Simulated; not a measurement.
`BOB1CO1` + NH₃ → `NB1CO1` + `BO`  (ligand exchange at a B–O bond)

Computed with an electronic-structure code on PBE0-D4/def2-TZVP structures; ΔE is electronic, products minus reactants. CBS: MP2 limit from def2 TZ/QZ plus the TZ coupled-cluster correction, frozen cores. This one scheme is used for every species. DFT in def2-TZVPP. B3LYP here is the variant with VWN-RPA as its local correlation; programs differ in this. Each species was taken in one conformer, which may not be the lowest.

Problem. Is it downhill or uphill in electronic energy at CCSD(T)/CBS, and by how much? (An estimate is asked.)

Solution. The program gave: Downhill: ΔE = -12.6 kJ/mol.

Problem. What do these levels give: PBE-D4, r2SCAN-D4, CAM-B3LYP-D4, B2PLYP, PBE-QIDH, PBE, B3LYP, r2SCANh, BHLYP, LC-ωPBE, MP2/def2-QZVPP, SCS-MP2/def2-QZVPP? (Estimate.)

Solution. The program gave: PBE-D4 -24.4, r2SCAN-D4 -18.7, CAM-B3LYP-D4 -18.1, B2PLYP -16.3, PBE-QIDH -18.9, PBE -25.4, B3LYP -18.4, r2SCANh -18.9, BHLYP -15.1, LC-ωPBE -24.3, MP2/def2-QZVPP -14.4, SCS-MP2/def2-QZVPP -12.1 kJ/mol.

Largest T1 diagnostic among the species: 0.015.

Leaving LDA and LC-ωPBE aside and taking each functional with its dispersion term where it has one, the values, not all of them listed here, spread over 10.8 kJ/mol, from PBE-D4 to BHLYP-D4. LDA lies −6.6 kJ/mol from PBE without D4. From BLYP to BHLYP (50 % exact exchange), in def2-TZVPP and without D4, ΔE moves by +4.3 kJ/mol. At CCSD(T), def2-SVP lies −7.6 kJ/mol from the extrapolated value and def2-TZVPP −1.2 kJ/mol.

Wall-clock times of runs on species here (4 to 9 atoms): CCSD(T)/def2-SVP single point (4 runs), 0.3 to 3.3 s each; BHLYP-D4/def2-TZVPP single point (4 runs), 0.66 to 2.4 s each; PBE0-D4/def2-TZVP relaxation (4 runs), 2.4 s to 3.1 min each; PBE0-D4/def2-TZVP vibrational analysis (4 runs), 7.5 s to 1.8 min each. They ran on 2 threads of various AMD EPYC, Arm Neoverse and Intel Xeon processors (where recorded). Some hosts were shared with other jobs. The program was a development build.
